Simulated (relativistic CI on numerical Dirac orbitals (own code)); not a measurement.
# One change at a time: Md XCVIII

Base calculation: Dirac-Coulomb-Breit CI, separate exchange-only KLI orbitals for each configuration, model QED, unscaled Slater integrals.

CI space (outside the closed core 1s2): 2s2, 2s 2p, 2p2, 2p 3s, 2p 3p, 2s 3s, 2s 3p, 2s 3d, 2s 4s, 2s 4p, 2s 4d, 2s 4f, 3s2, 3s 3p, 3p2. Levels of other configurations are missing.

Variants: (1) configuration mixing switched off. Shifts of the energy above 2s2 1S_0, in eV, for the lowest level and the first level of each name with at least 55 % of one term (blank where a level changes its place among those of its configuration and J or its character, or is not in the variant):

| Level | Base | Δ(1) |
| --- | --- | --- |
| 2s2 1S_0 | 0.0 | 0.0 |
| 2s 2p 3P°_0 | 306.7 | -12.8 |
| 2s 2p 3P°_1 | 348.0 | -12.8 |
| 2p2 3P_0 | 837.0 | -23.5 |
| 2s 2p 3P°_2 | 6906.1 | -13.5 |
| 2s 2p 1P°_1 | 7048.1 | -13.3 |
| 2p2 3P_1 | 7359.6 | -13.3 |
| 2p2 1D_2 | 7373.2 | -13.1 |
| 2p2 3P_2 | 13992.8 | -13.4 |
| 2p2 1S_0 | 14099.0 | -14.9 |
| 2s 3s 3S_1 | 23658.4 | -12.9 |
| 2s 3s 1S_0 | 23722.2 | -9.3 |
| 2s 3p 3P°_1 | 23789.5 | -11.6 |
| 2s 3p 3P°_0 | 23795.0 | -13.9 |

At this charge energies of transitions that change n are usually good to better than 1 %, and those within a shell (Δn = 0) to a few per cent.

Ionisation energy from the two ground configurations alone: base 40995.2 eV. The NIST ASD value (theoretical) is 41000 eV.

LS names give the leading component of a level, which can be under half, so a name can repeat, a term be missing and a line seem to break the LS rules.

Two timed runs behind this took 0.39 s of wall time each, on one thread (processor not recorded).
